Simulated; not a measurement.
CH6AlBO, SMILES `OB[CH2][AlH2]`, 10 atoms. Charge 0, multiplicity 1. All runs use 2 threads of an Arm Neoverse V1 on a shared host. Correlated methods freeze the cores.

(1) How many basis functions does each run have, and how long does it take? RKS PBE0-D4/def2-QZVPP energy; RKS ωB97M-V/def2-QZVPP energy; RKS BHLYP-D4/def2-TZVPP energy; RKS PBE0-D4/def2-SVP energy; RKS ωB97M-V/def2-SVP energy; RKS PBE0-D4/def2-TZVP relaxation (23 steps); RKS CAM-B3LYP-D4/def2-TZVPP energy; RHF-CCSD(T)/def2-TZVPP energy; direct RPA on PBE orbitals/def2-TZVPP energy; RKS BLYP-D4/def2-TZVPP energy; RKS ωB97X-V/def2-TZVPP energy; RHF-CCSD(T)/def2-SVP energy. (Best estimate.)

Results:

(1) The calculation gave: Other jobs shared the machine, so times are rough.

```
                                level                    job  functions  wall time  peak host memory (GiB)
                 RKS PBE0-D4/def2-SVP                 energy         90      1.3 s                    0.39
               RKS BLYP-D4/def2-TZVPP                 energy        219      2.9 s                    0.23
                 RHF-CCSD(T)/def2-SVP                 energy         90      3.7 s                    0.39
              RKS BHLYP-D4/def2-TZVPP                 energy        219      3.9 s                    0.42
          RKS CAM-B3LYP-D4/def2-TZVPP                 energy        219      4.5 s                    0.47
                 RKS ωB97M-V/def2-SVP                 energy         90        6 s                    0.39
direct RPA on PBE orbitals/def2-TZVPP                 energy        219        7 s                    0.46
               RKS ωB97X-V/def2-TZVPP                 energy        219       11 s                    0.52
               RKS PBE0-D4/def2-QZVPP                 energy        421       11 s                     1.1
               RKS ωB97M-V/def2-QZVPP                 energy        421       26 s                     1.4
                RKS PBE0-D4/def2-TZVP  relaxation (23 steps)        166       91 s                    0.35
               RHF-CCSD(T)/def2-TZVPP                 energy        219       98 s                     3.3
```
